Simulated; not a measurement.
`C=NC[O][SbH2]` + `N[SiH3]` → `C=NCN[SiH3]` + `[OH][SbH2]`  (substitution at a C–O bond)

Calculated with an electronic-structure code (gas phase, PBE0-D4/def2-TZVP geometries, no zero-point term in ΔE). CCSD(T)/CBS is the MP2 limit (def2-TZVPP, def2-QZVPP) plus CCSD(T) − MP2 in def2-TZVPP, frozen cores. This one scheme is used for every species. DFT in def2-TZVPP. Elements past krypton have def2 core potentials. For Sb outer-core shells are correlated without core-valence functions, which leaves a few kJ/mol of doubt a bond. One conformer a species, not always the lowest.

```json
{"level": "r2SCAN-D4", "ΔE (kJ/mol)": "0.5"}
{"level": "ωB97X-V", "ΔE (kJ/mol)": "-1.4"}
{"level": "r2SCAN", "ΔE (kJ/mol)": "0.5"}
{"level": "SCS-MP2/def2-TZVPP", "ΔE (kJ/mol)": "-3.5"}
```

Q: What does CCSD(T)/CBS give? (Estimate.)

A: Computed: -2.2 kJ/mol. The listed levels differ from it by 2.7, 0.8, 2.7, -1.3 kJ/mol.

Largest T1 diagnostic among the species: 0.014.

CCSD(T)/CBS has its own doubt, a few kJ/mol and more with outer-core shells, so smaller differences from it don't rank the levels.

Wall-clock times of runs on species here (5 to 13 atoms): PBE0-D4/def2-TZVPP single point (4 runs), 0.6 to 3.4 s each; CCSD(T)/def2-TZVPP single point (4 runs), 3.6 s to 4.2 min each. They ran on 2 to 4 threads of Arm Neoverse V1 or Arm Neoverse V2. The hosts were shared with other jobs. The program was a development build.
